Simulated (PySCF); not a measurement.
Isomers C6H9NSi:

A. SMILES C1C=C[SiH2]N1C1=CC1
B. `C=C[SiH2]CC(=C)C#N`
C. SMILES C=C/C=C(\C)[SiH2]C#N
D. SMILES N([SiH3])c1ccccc1

Spectrum 1. 1H NMR (400 MHz, computed): δ 7.15 (m, 1H), 6.64 (d, 1H), 5.78 (m, 1H), 5.73 (m, 1H), 4.60 (s, 2H), 2.25 (s, 3H). 13C{1H} NMR (computed): δ 151.7 (CH), 138.5 (CH), 136.8 (C), 130.7 (CH2), 123.6 (C), 18.7 (CH3).

Spectrum 2. 1H NMR (400 MHz, computed): δ 7.49 (m, 2H), 6.99 (t, 1H), 6.77 (d, 2H), 4.81 (s, 3H), 3.12 (br s, 1H). 13C{1H} NMR (computed): δ 152.1 (C), 135.1 (CH), 122.6 (CH), 118.1 (CH).

Spectrum 3. 1H NMR (400 MHz, computed): δ 7.17 (m, 1H), 6.12 (m, 1H), 5.48 (m, 2H), 5.13 (t, 1H), 4.59 (m, 2H), 1.55 (m, 2H). 13C{1H} NMR (computed): δ 157.1 (CH), 129.5 (CH), 128.9 (C), 67.9 (CH), 63.8 (CH2), 12.0 (CH2).

Spectrum 4. 1H NMR (400 MHz, computed): δ 6.53 (m, 1H), 6.48 (m, 1H), 6.31 (m, 1H), 6.08 (br s, 1H), 5.89 (br s, 1H), 4.50 (m, 2H), 1.99 (t, 2H). 13C{1H} NMR (computed): δ 144.5 (CH2), 138.6 (CH), 135.9 (CH2), 128.0 (C), 124.0 (C), 26.1 (CH2).

- structure optimised with GFN2-xTB
- PBE0/pcSseg-1 with gauge-including orbitals
- run in PySCF 2.14
- a single conformation, gas phase, averaged over atoms made equivalent by symmetry, fast rotation or ring inversion, no relativistic terms

Scale: 1H (31.72 ppm) and 13C (186.93 ppm) vs TMS (reference shieldings calculated alike). Where no couplings were computed, multiplicities follow the n + 1 count of equivalent neighbours, and m marks all less simple cases (inequivalent or close neighbours, rings, F or P nearby). Shifts are as computed. Against solution values, carbons near 30 ppm lie about +3 ppm off and those near 130 ppm about +5 ppm. Of 1211 compounds with measured shifts, 218 miss one by over three times the rms of a fit or turn the order of signals round; such compounds aren't used in these exercises. OH and NH positions are gas-phase values without hydrogen bonding to other molecules.

Task: Match each spectrum to its structure.

Result: 1–C, 2–D, 3–A, 4–B.

- Spectrum 1 (C): 6 13C signals; δC 151.7 is an alkene CH; δC 138.5 is an alkene CH.
- Spectrum 2 (D): 4 13C signals; δC 152.1 is an aromatic carbon bearing nitrogen; δC 135.1 is an aromatic CH.
- Spectrum 3 (A): 6 13C signals; δC 157.1 is an alkene CH; δC 129.5 is an alkene CH.
- Spectrum 4 (B): 6 13C signals; δC 144.5 is a terminal =CH2 carbon; δC 138.6 is an alkene CH.

Run times: 4 timed runs behind this (PBE0/pcSseg-1 NMR shielding; inputs of 17 atoms) needed 14 to 47 s of wall time each, on one thread of Arm Neoverse V1 or Arm Neoverse V2 (where recorded). Some hosts were shared with other jobs, which can slow a run.
